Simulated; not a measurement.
All-electron atom: Ru4+ in [Kr] 4d3 5s1 (not the ground configuration).

All-electron calculation, scalar-relativistic Kohn-Sham, SCAN, spin-unpolarised, spherical densities, finite nucleus; meta-GGA in the generalised Kohn-Sham scheme; Fermi nuclear charge, rms radius 4.4809 fm. Program: a radial shooting solver on a logarithmic mesh with Libxc functionals.

Energy parts (hartree):
part                        energy
total                  -4527.43256
kinetic                 4682.19749
electron-nucleus      -10836.50453
Hartree                 1759.06613
exchange-correlation    -132.19165

Orbitals (lengths in bohr, moments of r in powers of bohr):
orbital  occ.  eigenvalue (hartree)     <r^2>
1s          2             -810.0325  0.001510
2s          2             -118.8746   0.02498
2p          6             -106.5728   0.01970
3s          2             -22.93370    0.1845
3p          6             -18.85129    0.1880
3d         10             -12.32036    0.1762
4s          2              -4.95245     1.126
4p          6              -3.77920     1.338
4d          3              -2.05728     2.076
5s          1              -1.51039     6.073

The highest occupied level is 5s at -41.100 eV. Summed over all electrons, <r^2> = 26.01 bohr^2, which gives a Langevin (diamagnetic) susceptibility term of -20.6 x 10^-6 cm^3/mol. The electron density at the nucleus is 1.125e+05 e/bohr^3 (large components only).

Cost: the run behind this took 0.11 s of wall time on one thread of AMD EPYC 7R43. The host was shared with other jobs.
